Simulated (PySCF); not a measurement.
# From a computed spectrum to the compound

A species of 5 atoms with charge 0 has these harmonic modes (PBE0, small Gaussian bases with core potentials, PySCF 2.14.0):

```
cm⁻¹  km/mol  symmetry
 107     7.3        b1
 338     6.9        b2
 346    61.1        a1
 682     0.0        b2
 754    63.9        a1
 842    25.3        b1
1006    80.8        a1
1157   323.6        b2
1867   723.7        a1
```

**Question.** Which species is it, and in which structure?

**Answer.** Dy(CO3) (singlet in the valence; each metal's 4f electrons, 10 of them, lie in its core potential, out of spins and levels):
```xyz
5

Dy    0.0000    0.0000   -0.6808
O     1.1124    0.0000    1.1836
O    -1.1124    0.0000    1.1836
C     0.0000    0.0000    1.9457
O     0.0000    0.0000    3.1502
```
Ideal gas at 298.15 K and 1 bar: S = 324.1 J/(mol K), Cp = 66.4 J/(mol K), H − H(0 K) = 14.6 kJ/mol (rigid rotor, harmonic modes, spin degeneracy alone, that of the 4f electrons in the core included). An lcecp potential fixes the number of 4f electrons, so in runs with it no electron can move into or out of that shell; real Dy(II) is rare or takes another configuration.
 This is one of several that fit.

Time and hardware: the PySCF run behind this (5 atoms in its input) took 42 s (wall time) on 2 threads of AMD EPYC 7R43 (Zen 3). The host was shared with other jobs.
